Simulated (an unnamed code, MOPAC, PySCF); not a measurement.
Zr2O4 started as a ring, neutral singlet in the gas phase. The multiplicity was assumed; other spin states weren't computed. In the def2 sets core potentials replace the inner electrons of Zr.

Cartesian coordinates (Å):
```xyz
6

Zr     1.4949     0.0039    -0.1068
Zr    -1.4948    -0.0039     0.1068
O     -0.0030     1.3074     0.0054
O      0.0030    -1.3074    -0.0054
O      2.3639    -0.0005     1.4432
O     -2.3640     0.0005    -1.4431
```
Charge 0, multiplicity 1.

All levels are single points at this geometry (PBE-D3(BJ)/def2-SVP); Pople sets use spherical d functions. Orbital energies aren't observables, and empty levels follow the basis.

PBE-D3(BJ)/def2-TZVP in the unnamed code gives gap (eV) = 2.97.

### Question
Estimate the gap (eV) from each of these levels: B3LYP-D3(BJ)/def2-TZVP in the unnamed code; PBE0-D3(BJ)/def2-TZVP in the unnamed code; r2SCAN-D4/def2-TZVP in the unnamed code; B3LYP/6-31G* (LANL2DZ on Zr) in PySCF; HF/6-31G* (LANL2DZ on Zr) in PySCF; PM6 in MOPAC; PM7 in MOPAC.

### Answer

```csv
level,gap (eV)
B3LYP-D3(BJ)/def2-TZVP in the unnamed code,4.46
PBE0-D3(BJ)/def2-TZVP in the unnamed code,5.05
r2SCAN-D4/def2-TZVP in the unnamed code,3.64
B3LYP/6-31G* (LANL2DZ on Zr) in PySCF,4.50
HF/6-31G* (LANL2DZ on Zr) in PySCF,10.38
PM6 in MOPAC,6.18
PM7 in MOPAC,9.11
```
